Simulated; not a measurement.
Consider the formal hydrolysis of the Al–C bond: `[CH3][AlH][CH]=O` + H₂O → `[CH3][AlH][OH]` + `C=O`.

Program: an electronic-structure code. Geometries: PBE0-D4/def2-TZVP. ΔE: electronic, gas phase. CCSD(T)/CBS is the MP2 limit (def2-TZVPP, def2-QZVPP) plus CCSD(T) − MP2 in def2-TZVPP, frozen cores. This one scheme is used for every species. DFT in def2-TZVPP. Each species was taken in one conformer, which may not be the lowest.

```
         level  ΔE (kJ/mol)
   LDA (SPW92)       -157.2
     r2SCAN-D4       -166.1
       PBE0-D4       -156.5
    r2SCANh-D4       -166.2
    r2SCAN0-D4       -166.5
          BLYP       -163.3
       r2SCAN0       -167.1
MP2/def2-QZVPP       -167.4
```

Q: What does CCSD(T)/CBS give? (An estimate is asked.)

A: Computed: -160.4 kJ/mol. The listed levels differ from it by 3.2, -5.7, 3.9, -5.8, -6.1, -2.9, -6.7, -7.0 kJ/mol.

Largest T1 diagnostic among the species: 0.015.

From BLYP to BHLYP (50 % exact exchange), in def2-TZVPP and without D4, ΔE moves by −7.8 kJ/mol. At CCSD(T), def2-SVP lies −10.5 kJ/mol from the extrapolated value and def2-TZVPP −3.7 kJ/mol. Leaving LDA and LC-ωPBE aside and taking each functional with its dispersion term where it has one, the values, not all of them listed here, spread over 17.4 kJ/mol, from BHLYP-D4 to revPBE-D4.

CCSD(T)/CBS has its own doubt, a few kJ/mol and more with outer-core shells, so smaller differences from it don't rank the levels.

Wall times of runs on species here (3 to 9 atoms): CCSD(T)/def2-SVP single point (4 runs), 0.15 to 2.8 s each; BHLYP-D4/def2-TZVPP single point (4 runs), 0.25 to 3.5 s each; CCSD(T)/def2-QZVPP single point (2 runs), 1.4 to 7 s each; PBE0-D4/def2-TZVP vibrational analysis (4 runs), 0.8 s to 2.2 min each. They ran on 2 threads of Arm Neoverse V1 (where recorded). Some hosts were shared, and the program was a development build.
